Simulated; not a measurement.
`C=C[SiH](O)I`. Charge 0, multiplicity 1. I: def2 effective core potential.

```csv
atom,x (Å),y (Å),z (Å)
C1,-1.373,0.996,-0.033
C2,-0.407,0.469,-0.781
Si3,0.721,-0.845,-0.139
O4,0.480,-1.143,1.453
I5,3.024,-0.079,-0.525
H6,-2.038,1.768,-0.409
H7,-1.542,0.670,0.989
H8,-0.275,0.823,-1.802
H9,0.566,-2.137,-0.839
H10,0.845,-0.521,2.085
```

Task: List the harmonic frequencies (cm⁻¹, unscaled) at PBE0-D4/def2-TZVP. (Estimate.)

Result: Computed: 69, 120, 179, 205, 236, 334, 425, 523, 681, 755, 801, 867, 931, 1010, 1016, 1042, 1287, 1438, 1666, 2262, 3136, 3154, 3221, 3916.

Task: Is this a minimum?

Result: Yes, all 24 modes are real.

Task: Give the ideal-gas thermochemistry at 298.15 K and 1 bar (rigid rotor, harmonic oscillator; point group C1, symmetry number 1).

Result: Zero-point energy 175.1 kJ/mol; H(298) − E = 196.9 kJ/mol; entropy 369.1 J/(mol·K), of which translation 174.9, rotation 120.4, vibration 73.7; G(298) − E = 86.9 kJ/mol. Modes under 100 cm⁻¹ are hindered rotations or soft bends, so the harmonic entropy is rough.

Task: And at 400, 500, 600, 800 and 1000 K?

Result: 
| T (K) | H − E (kJ/mol) | S (J/mol/K) | G − E (kJ/mol) |
| --- | --- | --- | --- |
| 400 | 209.1 | 404.0 | 47.5 |
| 500 | 222.7 | 434.4 | 5.6 |
| 600 | 237.7 | 461.5 | -39.3 |
| 800 | 270.5 | 508.6 | -136.4 |
| 1000 | 306.2 | 548.4 | -242.2 |

Task: Rotational constants (cm⁻¹)?

Result: 0.147, 0.03401, 0.02973.

Wall-clock times of runs on this molecule (10 atoms): PBE0-D4/def2-TZVP relaxation, 45 s; PBE0-D4/def2-TZVP vibrational analysis, 2.5 min. They ran on 4 threads of Arm Neoverse V2. The hosts were shared, so the times are rough. The program was a development build.
